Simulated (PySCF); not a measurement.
ethylene carbonate (C3H4O3), SMILES C1OC(OC1)=O. Heavy atoms are numbered as in [O:1]=[C:2]1[O:3][CH2:4][CH2:5][O:6]1. Hydrogens are named by the atom that carries them.

Geometry: B3LYP-D3(BJ)/def2-SVP. A frequency run showed that this geometry is not a minimum. Other conformers were not sampled.

Computed with B3LYP/def2-TZVP (PySCF).

ESP charges are fitted to the potential on shells at 1.4 to 2.0 van der Waals radii. Atomic charges (e), one atom of each kind:

```csv
atom,IAO,ESP fit,Mulliken,meta-Löwdin
O1,-0.45,-0.57,-0.27,-0.44
C2,0.68,0.91,0.36,0.66
O3,-0.35,-0.39,-0.25,?
C4 (CH2),-0.06,0.09,-0.02,?
H on C4,0.15,0.07,0.11,?
```

Question: Complete the blanks. (An estimate is asked for; the answer gives what the named calculation found.)

Answer: 
- O3, meta-Löwdin: -0.34
- C4 (CH2), meta-Löwdin: -0.01
- H on C4, meta-Löwdin: 0.12

Question: Give the Mayer and Wiberg (Löwdin basis) orders of the bonds. (An estimate is asked for; the answer gives what the named calculation found.)

Answer: 
| bond | Mayer | Wiberg |
|---|---|---|
| O1–C2 | 2.16 | 2.76 |
| C2–O3 | 1.14 | 1.61 |
| O3–C4 | 0.96 | 1.40 |
| C4–C5 | 0.98 | 1.20 |
| C2–O6 | 1.14 | 1.61 |
| C5–O6 | 0.96 | 1.40 |
